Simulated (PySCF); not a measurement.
Dipole moment of molecules with a metal or metalloid centre, at PBE and at CAM-B3LYP.

Values in D, from PySCF. Where two bases are given, the first is that of PBE. CAM-B3LYP is a level with its own limits.

| system | basis | PBE | CAM-B3LYP | PBE − CAM-B3LYP |
|---|---|---|---|---|
| Si(Cl)2(SiH3)2 singlet | def2-TZVP | 1.49 | 1.71 | -0.23 |
| Al(F)(OH)2(OH2) singlet | def2-TZVP | 2.40 | 2.40 | 0.00 |
| In(Et)(Vi)(NH2) singlet | def2-TZVP | 1.06 | 1.23 | -0.17 |
| Al(Me)2(OSiH3) singlet | def2-TZVP | 1.25 | 1.14 | 0.11 |
| Ga2(mu-Cl)2(Me)4 singlet | def2-SVP | 0.00 | 0.00 | 0.00 |
| Si(Cl)2 singlet | def2-TZVP | 0.80 | 1.07 | -0.27 |
| Sn(Me)(OH) singlet | def2-TZVP | 1.47 | 1.79 | -0.32 |
| Ga(Me)3(NH3) singlet | def2-SVP | 4.46 | 4.48 | -0.02 |
| Si(Vi)(OMe)3 singlet | def2-SVP | 0.83 | 0.90 | -0.07 |
| Sn(H)(SH)3 singlet | def2-TZVP | 0.35 | 0.28 | 0.07 |
| Al(H)(OMe)(OEt) singlet | def2-TZVP | 1.34 | 1.41 | -0.07 |
| In(H)(Cl)(Br) singlet | def2-TZVP | 2.25 | 2.46 | -0.21 |
| [CH3][Al]([CH3])[O][Al]([OH])[OH] singlet | def2-TZVP | 1.40 | 1.53 | -0.14 |
| Al(OH)(OMe)(OiPr) singlet | def2-SVP | 0.38 | 0.37 | 0.01 |
| Ga(Me)(Vi)(OEt) singlet | def2-SVP | 0.62 | 0.75 | -0.13 |
| Ga(Cl)(Et)(Vi) singlet | def2-TZVP | 2.84 | 2.96 | -0.12 |
| In(Cl)2(SiH3) singlet | def2-TZVP | 3.83 | 4.08 | -0.25 |
| Sn(Et)(OMe)2(NH2) singlet | def2-SVP | 1.26 | 1.32 | -0.06 |
| Zn(GeH3)2 singlet | def2-TZVP | 0.01 | 0.01 | 0.00 |
| In(Br)(Et)(Vi) singlet | def2-TZVP | 3.65 | 3.81 | -0.17 |
| Ga(H)(Me)(OH) singlet | def2-TZVP | 0.96 | 1.20 | -0.24 |
| [CH3][Al]([CH3])[SiH](F)F singlet | def2-TZVP | 2.76 | 2.91 | -0.15 |
| Zn(I)2 singlet | def2-TZVP | 0.00 | 0.00 | 0.00 |
| B(H)3(py) singlet | def2-TZVP | 6.23 | 6.71 | -0.48 |

The mean difference from CAM-B3LYP is -0.12 D (median -0.13) and the mean absolute one 0.14 D (median 0.13); PBE lies above in 3 and below in 21 of 24 cases. It is closest for Ga2(mu-Cl)2(Me)4 singlet (0.00), Zn(I)2 singlet (0.00), Zn(GeH3)2 singlet (0.00) and furthest off for B(H)3(py) singlet (-0.48), Sn(Me)(OH) singlet (-0.32), Si(Cl)2 singlet (-0.27).
